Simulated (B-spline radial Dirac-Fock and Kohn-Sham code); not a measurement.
Pa²⁺: non-radiative channels of the 4s vacancy

System: Pa²⁺, [Rn] 5f2 6d1.

The computed values come from a B-spline atomic structure program: independent-particle radiative and Coulomb Auger rates from relativistic LDA hole-state orbitals, with Dirac-Fock energies. Kinetic energies are configuration averages from the vacuum level; the two-hole energies are estimated from single-hole states.

```
transition  kinetic energy (eV)  width (meV)  share (%)
   N1-N2O4                22.97         1360        9.5
   N1-N3O1                23.59          843        5.9
   N1-N2O5                30.56         2140       14.8
   N1-N2P1                81.86          185        1.3
   N1-N3O2                88.64         1020        7.1
   N1-N2P2                103.5          151        1.1
   N1-N2P3                112.9          220        1.5
   N1-N3O3                140.8          927        6.4
   N1-N3O4                239.9          809        5.6
   N1-N3O5                247.9         1010        7.0
   N1-N4O1                283.8          326        2.3
   N1-N3P1                299.0          160        1.1
   N1-N3P2                320.4          162        1.1
   N1-N5O1                323.9          455        3.2
   N1-N3P3                330.0          148        1.0
   N1-N5O2                389.1          178        1.2
   N1-N5O3                441.0          135        0.9
   N1-N6N6                600.6          170        1.2
   N1-N6N7                609.6          320        2.2
   N1-N7N7                620.6          279        1.9
   N1-N6O1                667.9          384        2.7
   N1-N7O1                677.9          498        3.5
   N1-N6O3                784.9          239        1.7
   N1-N7O3                794.9          248        1.7
```

Coster-Kronig rates are the weakest part of this model and often come out 1.5 to 2.5 times too large. The listed channels hold 86 % of the non-radiative rate. Summed by principal shells, of 14.4 eV in all: NNO 79.3 %, NNP 10.0 %, NNN 7.9 %, NOO 2.3 %, NOP 0.5 %.
